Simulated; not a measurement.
Program: an electronic-structure code. Geometries: PBE0-D4/def2-TZVP. ΔE: electronic, gas phase. CCSD(T)/CBS is the MP2 limit (def2-TZVPP, def2-QZVPP) plus CCSD(T) − MP2 in def2-TZVPP, frozen cores. This one scheme is used for every species. Functionals use def2-TZVPP. B3LYP here is the variant with VWN-RPA as its local correlation; programs differ in this. Each species was taken in one conformer, which may not be the lowest.

`[NH2][AlH][Cl]` + `C[CH](C)[Al]([OH])[OH]` → `C[CH](C)[AlH][NH2]` + `[OH][Al]([OH])[Cl]`  (redistribution)

```
             level  ΔE (kJ/mol)  difference from CCSD(T)/CBS
            PBE-D4         11.4                         -0.5
         r2SCAN-D4         10.3                         -1.6
           PBE0-D4         10.8                         -1.1
          B3LYP-D4         12.0                          0.1
           ωB97X-V         11.9                          0.0
           ωB97M-V         12.2                          0.3
            B2PLYP         12.1                          0.2
               PBE         12.0                          0.1
            r2SCAN         10.4                         -1.5
              PBE0         11.3                         -0.6
             B3LYP         13.0                          1.1
     HF/def2-TZVPP         11.0                         -0.9
    MP2/def2-TZVPP         10.5                         -1.4
SCS-MP2/def2-TZVPP         10.6                         -1.3
   CCSD/def2-TZVPP         10.7                         -1.2
CCSD(T)/def2-TZVPP         10.5                         -1.4
     HF/def2-QZVPP         11.0                         -0.9
    MP2/def2-QZVPP         11.3                         -0.6
SCS-MP2/def2-QZVPP         11.4                         -0.5
      HF/CBS(def2)         11.0                         -0.9
     MP2/CBS(def2)         11.9                          0.0
    CCSD/CBS(def2)         12.1                          0.2
       CCSD(T)/CBS         11.9                            0
```

Largest T1 diagnostic among the species: 0.011.

CCSD(T)/CBS has its own doubt, a few kJ/mol and more with outer-core shells, so smaller differences from it don't rank the levels.

Wall-clock times of runs on species here (6 to 15 atoms): PBE-D4/def2-TZVPP single point (4 runs), 0.9 to 16 s each on 2 threads, plus one NVIDIA H100 GPU for 2 of the runs; r2SCAN-D4/def2-TZVPP single point (4 runs), 3.8 to 17 s each on 2 threads, plus one NVIDIA H100 GPU for 2 of the runs; CCSD(T)/def2-TZVPP single point (4 runs), 4.6 to 27 s each on 2 threads, plus one NVIDIA H100 GPU for 3 of the runs; PBE0-D4/def2-TZVP vibrational analysis (3 runs), 23 s to 3.3 min each on 2 threads, plus one NVIDIA H100 GPU for one of the runs. The processor was AMD EPYC 7R13 (where recorded). Some hosts and some GPUs were shared with other jobs. The program was a development build.
